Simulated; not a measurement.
Computed with an electronic-structure code on PBE0-D4/def2-TZVP structures; ΔE is electronic, products minus reactants. CCSD(T)/CBS adds triple-zeta CCSD(T) − MP2 to the extrapolated MP2 energy (def2 sets, frozen cores). This one scheme is used for every species. Functionals use def2-TZVPP. Each species was taken in one conformer, which may not be the lowest.

`[SiH3][AlH][CH2]CCl` + H–F → `[F][AlH][CH2]CCl` + SiH₄  (cleavage of the Al–Si bond)

Is it downhill or uphill in electronic energy at CCSD(T)/CBS, and by how much? (Estimate.)

Computed: Downhill: ΔE = -1.94 eV.

What do these levels give: PBE-D4, r2SCAN-D4, PBE0, SCS-MP2/def2-TZVPP, MP2/def2-QZVPP, MP2/CBS(def2)? (An estimate is asked.)

Computed: PBE-D4 -1.74, r2SCAN-D4 -1.96, PBE0 -1.82, SCS-MP2/def2-TZVPP -2.08, MP2/def2-QZVPP -2.03, MP2/CBS(def2) -2.02 eV.

Largest T1 diagnostic among the species: 0.011.

The D4 term adds +0.08 eV with B3LYP and +0.05 eV with PBE0; it sums over pairs of atoms, weighted by their polarisabilities, and B3LYP, whose exchange is more repulsive, gets the larger term. In def2-TZVPP, CCSD(T) changes the Hartree–Fock value by +0.26 eV (the triples alone add +0.04 eV) and MP2 changes it by +0.18 eV.

B3LYP here is the variant with VWN-RPA as its local correlation; programs differ in this.

Wall times of runs on species here (2 to 13 atoms): PBE-D4/def2-TZVPP single point (4 runs), 0.2 to 3.6 s each; CCSD(T)/def2-TZVPP single point (4 runs), 0.25 s to 4.8 min each. They ran on 2 to 4 threads of Arm Neoverse V1 or Intel Xeon Platinum 8581C (where recorded). Some hosts were shared with other jobs. The program was a development build.
